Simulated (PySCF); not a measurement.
The second ionisation energy along the noble gases

Calculated with PySCF 2.14 from differences of total energies of unrestricted determinants, without spin-orbit coupling. Values in eV. The last column holds reference values (NIST; (s) semi-empirical, (t) theoretical, else measured). Unmarked ones compare directly (S terms, centres of terms, or small fine structure); those marked * lie between the lowest fine-structure levels and include a spin-orbit shift.

```
                               element                                   configurations  MP2 (valence)  CCSD (valence)  CCSD(T) (valence)     LDA    PBE0  r2SCAN           reference
    He (aug-cc-pVTZ, non-relativistic)                               1s1 → no electrons            n/a             n/a                n/a  52.818  54.313  54.405          54.418 (t)
    Ne (aug-cc-pVTZ, non-relativistic)                      [He] 2s2 2p5 → [He] 2s2 2p4         40.763          40.693             40.726  41.430  41.008  41.136            40.963 *
Ar (aug-cc-pV(T+d)Z, non-relativistic)                      [Ne] 3s2 3p5 → [Ne] 3s2 3p4         27.371          27.336             27.374  27.818  27.612  27.675            27.630 *
Kr (aug-cc-pVTZ-PP with ECP10MDF, ECP)            [Ar] 3d10 4s2 4p5 → [Ar] 3d10 4s2 4p4         24.088          24.091             24.124  24.552  24.308  24.397            24.360 *
Xe (aug-cc-pVTZ-PP with ECP28MDF, ECP)            [Kr] 4d10 5s2 5p5 → [Kr] 4d10 5s2 5p4         20.811          20.831             20.863  21.365  21.104  21.119        20.975 (s) *
Rn (aug-cc-pVTZ-PP with ECP60MDF, ECP)  [Xe] 4f14 5d10 6s2 6p5 → [Xe] 4f14 5d10 6s2 6p4         19.535          19.570             19.600  20.168  19.869  19.824  18.99 ± 0.06 (t) *
```

For a one-electron ion UHF is exact up to the basis, with infinite nuclear mass and no QED.

For Rn a determinant mixes LS terms or the coupling is close to jj, so these rows are model values.

"Valence" correlates the outer s and p shells and, in groups 3 to 12 and the f block, the outer d or f shell, open or full, or the next shell where the ion has no valence electron left; the wider scheme adds the next inner shell.
